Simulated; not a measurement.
**Energy profile**

The step: CH₆OSi ([CH3][SiH2][OH]) + HF → CH₅FSi ([CH3][SiH2][F]) + H₂O; bonds formed: Si1–F7, O2–H6; bonds broken: Si1–O2, H6–F7 (atoms numbered as in the saddle structure below).

Si1  (-0.234, 0.249, -0.572)
O2  (0.930, 1.012, 0.651)
H3  (0.350, -0.435, -1.752)
H4  (-1.525, 0.962, -0.683)
C5  (-0.647, -1.212, 0.551)
H6  (1.148, 1.692, -0.164)
F7  (0.584, 1.859, -1.317)
H8  (1.645, 0.463, 0.985)
H9  (0.216, -1.853, 0.758)
H10  (-1.387, -1.836, 0.038)
H11  (-1.081, -0.901, 1.505)
(Å)

Electronic energies by CCSD(T) at an estimated basis limit (MP2 extrapolated from triple and quadruple zeta, plus CCSD(T) − MP2 in triple zeta), on PBE0-D4/def2-TZVP structures; CH7FOSi, closed shell; no counterpoise correction. Program: an electronic-structure code. Basis: def2-TZVPP and def2-QZVPP. Cores are frozen in the correlated methods. Extrapolation: Hartree–Fock as exp(−7.88 √X), correlation as X^−2.97.

(1) Give the profile in kcal/mol, counted from the separated reactants. (To be estimated.)

The T1 diagnostic stays at or below 0.012.

Results:

(1) By the calculation:
```tsv
point	kcal/mol
separated: CH6OSi (linked as [CH3][SiH2][OH]; Si1, O2, H3, H4, C5, H8, H9, H10, H11; singlet) + HF (H6, F7; singlet)	0.00
start structure	-8.82
saddle	19.98
end structure	-14.77
separated: CH5FSi (linked as [CH3][SiH2][F]; Si1, H3, H4, C5, F7, H9, H10, H11; singlet) + H2O (O2, H6, H8; singlet)	-10.84
```

Steps of this kind, hydrogen fluoride cutting a network bond, underlie vapour etching and the fluorination step of atomic layer etching.

For scale, one of the runs: CCSD(T)/def2-TZVPP, 233 basis functions, launched by `dft run in.yaml --threads 4 --pin off --events-out ev --progress --plain --max-ram 9574MiB`. Hardware: 4 CPU threads of an Arm Neoverse V1, shared host. Wall time 94 s; peak host memory 4.2 GiB.
